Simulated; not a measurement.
Species: the oxygen ion O6+. Configuration: [He] (the NIST ground configuration). Method: scalar-relativistic Kohn-Sham, LDA (Slater exchange, Perdew-Wang correlation), spin-polarised, spherical densities, point nucleus; computed with a radial shooting solver on a logarithmic mesh with Libxc functionals.

Radial electron density D(r) = 4 pi r^2 rho(r):

| r (bohr) | D(r) (e/bohr) |
|---|---|
| 0.006798 | 0.1564 |
| 0.007914 | 0.2081 |
| 0.009213 | 0.2761 |
| 0.01073 | 0.3650 |
| 0.01249 | 0.4808 |
| 0.01454 | 0.6303 |
| 0.01692 | 0.8219 |
| 0.01986 | 1.079 |
| 0.02312 | 1.388 |
| 0.02691 | 1.770 |
| 0.03133 | 2.235 |
| 0.03648 | 2.790 |
| 0.04246 | 3.438 |
| 0.04943 | 4.170 |
| 0.05801 | 5.013 |
| 0.06753 | 5.845 |
| 0.07862 | 6.653 |
| 0.09153 | 7.364 |
| 0.1066 | 7.894 |
| 0.124 | 8.153 |
| 0.1444 | 8.066 |
| 0.1695 | 7.558 |
| 0.1973 | 6.697 |
| 0.2297 | 5.551 |
| 0.2674 | 4.257 |
| 0.3113 | 2.985 |
| 0.3624 | 1.886 |
| 0.4218 | 1.055 |
| 0.495 | 0.4920 |
| 0.5763 | 0.2013 |
| 0.6709 | 0.06802 |
| 0.781 | 0.01840 |

D(r) has 1 maximum, at r = 0.129 bohr.

The calculation behind this took 0.04 s on one thread (processor not recorded).
